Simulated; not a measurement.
Task: Name a neutral molecule of C, N, Si and H with LUMO energy (PBE0/def2-TZVPP) between 0.80 and 1.10 eV and HOMO–LUMO gap (B3LYP/def2-TZVPP) between 6.95 and 7.25 eV (PBE0-D4/def2-TZVP geometry).

Result: `C[Si](N)(N)N` (0.86 eV, 6.96 eV); `C[Si](C)(C)N` (0.81 eV, 7.20 eV); `CN[SiH2]NC` (1.05 eV, 7.14 eV); `C[Si](C)(N)N` (0.86 eV, 7.17 eV). Other molecules can fit too; these were computed, each in one conformer that needn't be the lowest.

B3LYP here is the variant with VWN-RPA as its local correlation; programs differ in this.

Wall-clock times of runs on species here: PBE0-D4/def2-TZVP vibrational analysis (3 runs), 2.2 to 2.9 min each. They ran on 4 to 8 threads of various Arm Neoverse and Intel Xeon processors. Shared hosts; development build.
